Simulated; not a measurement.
Reaction (ligand exchange at a Zn–C bond): `F[C@H]1C[C@@H]1[ZnH]` + `C[SiH2]O` → `C[SiH2][O][ZnH]` + `FC1CC1`

Program: an electronic-structure code. Geometries: PBE0-D4/def2-TZVP. ΔE: electronic, gas phase. CBS: MP2 limit from def2 TZ/QZ plus the TZ coupled-cluster correction, frozen cores. This one scheme is used for every species. DFT in def2-TZVPP. HSE06 is defined as in plane-wave codes. Scalar relativity is left out up to krypton. Each species was taken in one conformer, which may not be the lowest.

`F[C@H]1C[C@@H]1[ZnH]`:

Cartesian coordinates in Å:
```
F 0.421 -2.080 0.814
C -0.068 -0.803 0.723
C 0.920 0.287 0.617
C 0.066 -0.107 -0.589
Zn -1.307 1.006 -1.365
H -0.955 -0.697 1.338
H 0.735 1.221 1.135
H 1.960 -0.017 0.601
H 0.628 -0.711 -1.298
H -2.400 1.901 -1.976
```

`C[SiH2]O`:

Cartesian coordinates in Å:
```
C 0.642 -0.853 0.487
Si -0.139 0.437 -0.608
O -1.644 0.881 -0.093
H 1.615 -1.151 0.085
H 0.013 -1.743 0.551
H 0.803 -0.473 1.500
H -0.345 -0.096 -1.977
H 0.761 1.625 -0.672
H -1.707 1.373 0.726
```

`C[SiH2][O][ZnH]`:

Cartesian coordinates in Å:
```
C -0.336 1.661 -0.540
Si -0.344 -0.201 -0.504
O 0.478 -0.748 0.784
Zn 1.084 -2.146 1.672
H -0.890 2.029 -1.408
H -0.801 2.070 0.360
H 0.685 2.045 -0.601
H 0.257 -0.720 -1.771
H -1.759 -0.684 -0.467
H 1.627 -3.305 2.473
```

`FC1CC1`:

Cartesian coordinates in Å:
```
F -0.630 -1.665 0.701
C 0.208 -0.793 0.069
C 0.277 0.593 0.591
C -0.407 0.298 -0.723
H 1.103 -1.291 -0.285
H -0.364 0.822 1.433
H 1.234 1.100 0.590
H -1.489 0.337 -0.728
H 0.068 0.598 -1.648
```

```csv
level,ΔE (kcal/mol),difference from CCSD(T)/CBS
HSE06-D4,-20.8,1.9
BHLYP-D4,-24.4,-1.7
CAM-B3LYP-D4,-23.7,-1.0
r2SCAN,-22.3,0.4
PBE0,-20.9,1.8
r2SCANh,-22.4,0.3
LC-ωPBE,-22.3,0.4
RPA@PBE/def2-TZVPP,-21.9,0.8
MP2/def2-SVP,-24.2,-1.5
CCSD/def2-SVP,-25.2,-2.5
CCSD(T)/CBS,-22.7,0
```

Question: What do rigid-rotor, harmonic-oscillator terms from PBE0-D4/def2-TZVP frequencies (298.15 K, 1 bar) make of the CCSD(T)/CBS value? (Estimate.)

Answer: The calculation gave: ΔZPE = +0.8 kcal/mol, ΔH = -22.0 kcal/mol, ΔS = 10 J/(mol·K), ΔG = -22.7 kcal/mol. Modes under 50 cm⁻¹ make the entropy rough.

Largest T1 diagnostic among the species: 0.015.

From BLYP to BHLYP (50 % exact exchange), in def2-TZVPP and without D4, ΔE moves by −2.4 kcal/mol. Leaving LDA and LC-ωPBE aside and taking each functional with its dispersion term where it has one, the values, not all of them listed here, spread over 5.0 kcal/mol, from BHLYP-D4 to revPBE-D4.

CCSD(T)/CBS has its own doubt, a few kJ/mol, so smaller differences from it don't rank the levels.

Wall times of runs on species here (9 to 10 atoms): revPBE-D4/def2-TZVPP single point (4 runs), 1.9 to 3.1 s each on 2 to 4 threads; HSE06-D4/def2-TZVPP single point, 2.8 s on 2 threads; CAM-B3LYP-D4/def2-TZVPP single point (4 runs), 3 to 6 s each on 2 to 4 threads; BHLYP-D4/def2-TZVPP single point (4 runs), 2.5 to 6.5 s each on 2 to 4 threads; PBE0-D4/def2-TZVP relaxation (4 runs), 18 to 55 s each on 2 to 4 threads, plus one NVIDIA H100 GPU for one of the runs; PBE0-D4/def2-TZVP vibrational analysis (4 runs), 61 s to 2.4 min each on 2 to 4 threads, plus one NVIDIA H100 GPU for one of the runs. They ran on AMD EPYC 7R13 or Intel Xeon at 2.6 GHz (where recorded). Some hosts and some GPUs were shared, so the times are rough. The program was a development build.
